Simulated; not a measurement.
System: NCO, charge 0, doublet. NCO (SMILES N#C[O], doublet).
B3LYP-D3(BJ)/def2-TZVP minimum from the program:
```
C
O 1 1.1754
N 1 1.2216 2 180.00
```
Charge 0, spin multiplicity 2.

Total energies in hartree. Open shells are spin-unrestricted; no spin-orbit coupling. Cores are frozen in correlated methods. No relativity. The UHF reference of CNO (N#C[O], doublet) is spin-contaminated (<S^2> up to 0.10 over the pure value in the sets run).

```csv
species,HF/cc-pVTZ,CCSD(T)/cc-pVTZ,HF/cc-pVQZ,CCSD(T)/cc-pVQZ,CCSDT(Q)/cc-pVTZ
"1: NCO (SMILES N#C[O], doublet)",-167.19057,-167.75065,-167.20264,-167.79891,-167.75362
2: O (triplet),-74.81176,-74.97396,-74.81729,-74.99357,-74.97430
3: C (triplet),-37.69157,-37.78076,-37.69331,-37.78654,-37.78126
4: N (quartet),-54.40069,-54.51471,-54.40372,-54.52482,-54.51507
```

Problem. Work out the enthalpy of formation at 298 K (by atomisation, with harmonic B3LYP-D3(BJ) thermal terms and the atoms' measured values of the G2/97 table; no spin-orbit terms) in kcal/mol: take Hartree-Fock from cc-pVQZ, extrapolate the CCSD(T) correlation energy as X^-3 (X = 3, 4), and add CCSDT(Q) - CCSD(T) in cc-pVTZ. The further terms named in the bracket sum to +0.55421 hartree. 1 hartree = 627.51 kcal/mol.

Solution. 
Species 1: correlation (64·(-0.59627) - 27·(-0.56008))/37 = -0.62268; step -0.00297; E1 = -167.20264 + (-0.62268) + (-0.00297) = -167.82829
Species 2: correlation (64·(-0.17628) - 27·(-0.16220))/37 = -0.18655; step -0.00034; E2 = -74.81729 + (-0.18655) + (-0.00034) = -75.00418
Species 3: correlation (64·(-0.09323) - 27·(-0.08919))/37 = -0.09618; step -0.00050; E3 = -37.69331 + (-0.09618) + (-0.00050) = -37.78999
Species 4: correlation (64·(-0.12110) - 27·(-0.11402))/37 = -0.12627; step -0.00036; E4 = -54.40372 + (-0.12627) + (-0.00036) = -54.53035
+1·E1 -1·E2 -1·E3 -1·E4 +0.55421 = 0.05044 hartree = 31.7 kcal/mol. Measured: 30.4 kcal/mol, 127.4 kJ/mol (Active Thermochemical Tables 1.112 (ions: stationary electron), as tabulated in the package chemicals); atomic spin-orbit terms, which the calculations lack, would raise the computed values. The composite differs from it by +1.2 kcal/mol; core, relativistic and spin-orbit terms are not in it.
